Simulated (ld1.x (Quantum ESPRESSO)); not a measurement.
Pseudopotential generation for polonium: TM semilocal, PBE, scalar-relativistic.

- Element: polonium
- Generator: ld1.x (Quantum ESPRESSO) 7.5
- Type: norm-conserving Troullier–Martins (semilocal form)
- Functional: PBE
- Relativity: scalar-relativistic
- Frozen core: [Xe] 4f14 5d10
- Valence charge: 6
- Reference configuration: 6s2 6p2 (charge +2)
- Partial waves: 6s (bound): rc 1.40 bohr; 6p (bound): rc 1.90 bohr
- Local potential: the p channel
- Core correction: a·sin(br)/r model core, default radius (core density twice the valence density)

All-electron outer shells of the reference configuration (PBE, scalar-relativistic, ld1.x):

| shell | level (eV) | outermost node (bohr) | outermost maximum (bohr) |
| --- | --- | --- | --- |
| 6s | -33.97 | 0.95 | 1.77 |
| 6p | -21.16 | 1.10 | 2.16 |

Calculated quality:

```
Cutoffs needed           : 70 Ry and 180 Ry (the cutoffs (Ry, on a coarse ladder) from which the occupation-weighted sum of valence levels, in a spherical-Bessel basis at the reference potential, stays within 10 and 1 mRy of its value at 400 Ry)
Ghost test               : no extra level below or beside the all-electron valence levels (s, p tested); the semilocal form is local in each channel, so this says nothing of the separable form that plane-wave codes build from it (spherical-Bessel basis up to 400 Ry, 20 bohr box)
Largest excitation error : -179 meV (all-electron minus pseudo) for 6s2 6p0, out of 7 test configurations
```

Generation and tests took about 2.2 s on one core of a shared server CPU.
